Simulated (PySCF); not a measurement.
Molfile (atoms numbered from 1):
```
C4H6FGa
     RDKit          3D

 12 12  0  0  0  0  0  0  0  0999 V2000
   -3.0964    1.1819   -0.6694 F   0  0  0  0  0  0  0  0  0  0  0  0
   -1.4539    0.6585   -0.3398 Ga  0  0  0  0  0  3  0  0  0  0  0  0
    0.2336    1.6007   -0.3491 C   0  0  0  0  0  0  0  0  0  0  0  0
    1.1363    0.6633   -0.0010 C   0  0  0  0  0  0  0  0  0  0  0  0
    0.7691   -0.7765    0.3062 C   0  0  0  0  0  0  0  0  0  0  0  0
   -0.7228   -1.1061    0.1357 C   0  0  0  0  0  0  0  0  0  0  0  0
    0.5370    2.6290   -0.5539 H   0  0  0  0  0  0  0  0  0  0  0  0
    2.2062    0.9030    0.0850 H   0  0  0  0  0  0  0  0  0  0  0  0
    1.1025   -0.9893    1.3380 H   0  0  0  0  0  0  0  0  0  0  0  0
    1.3983   -1.4283   -0.3260 H   0  0  0  0  0  0  0  0  0  0  0  0
   -1.1706   -1.5379    1.0418 H   0  0  0  0  0  0  0  0  0  0  0  0
   -0.8978   -1.8257   -0.6789 H   0  0  0  0  0  0  0  0  0  0  0  0
  1  2  1  0
  2  3  1  0
  3  4  2  0
  4  5  1  0
  5  6  1  0
  6  2  1  0
  3  7  1  0
  4  8  1  0
  5  9  1  0
  5 10  1  0
  6 11  1  0
  6 12  1  0
M  END
```

Geometry: PBE0-D3(BJ)/def2-SVP; GIAO absolute shieldings from PySCF 2.14, gas phase, non-relativistic, averaged over equivalent atoms.

At PBE0/aug-cc-pVDZ (205 basis functions, 31 s wall time on 1 thread of an Arm Neoverse V1, shared host):
```json
{"atoms": "F1", "σ (ppm)": "339.0"}
{"atoms": "Ga2", "σ (ppm)": "1484.0"}
{"atoms": "C4", "σ (ppm)": "28.3"}
{"atoms": "C3", "σ (ppm)": "66.0"}
{"atoms": "C5", "σ (ppm)": "164.9"}
{"atoms": "C6", "σ (ppm)": "195.6"}
{"atoms": "H8", "σ (ppm)": "22.92"}
{"atoms": "H7", "σ (ppm)": "24.78"}
{"atoms": "H9/H10", "σ (ppm)": "28.73"}
{"atoms": "H11/H12", "σ (ppm)": "31.07"}
```

Problem. Estimate the result of repeating the calculation with PBE0/cc-pVTZ.

Solution. 
```json
{"atoms": "F1", "σ at PBE0/cc-pVTZ": "318.6", "change": "-20.4"}
{"atoms": "Ga2", "σ at PBE0/cc-pVTZ": "1394.9", "change": "-89.1"}
{"atoms": "C4", "σ at PBE0/cc-pVTZ": "12.4", "change": "-15.9"}
{"atoms": "C3", "σ at PBE0/cc-pVTZ": "53.7", "change": "-12.3"}
{"atoms": "C5", "σ at PBE0/cc-pVTZ": "156.0", "change": "-8.9"}
{"atoms": "C6", "σ at PBE0/cc-pVTZ": "188.5", "change": "-7.1"}
{"atoms": "H8", "σ at PBE0/cc-pVTZ": "22.93", "change": "+0.01"}
{"atoms": "H7", "σ at PBE0/cc-pVTZ": "24.72", "change": "-0.06"}
{"atoms": "H9/H10", "σ at PBE0/cc-pVTZ": "28.68", "change": "-0.05"}
{"atoms": "H11/H12", "σ at PBE0/cc-pVTZ": "31.03", "change": "-0.04"}
```

The largest change is at Ga2 (Ga bonded to 2 C, F, in a 5-membered ring). Cost: 277 basis functions, 49 s wall time on 1 thread of an Arm Neoverse V1, shared host. The order of the carbon signals is the same at both levels.

Relativistic effects, spin–orbit coupling among them, are left out; they matter for Ga and for the light atoms bonded to it.
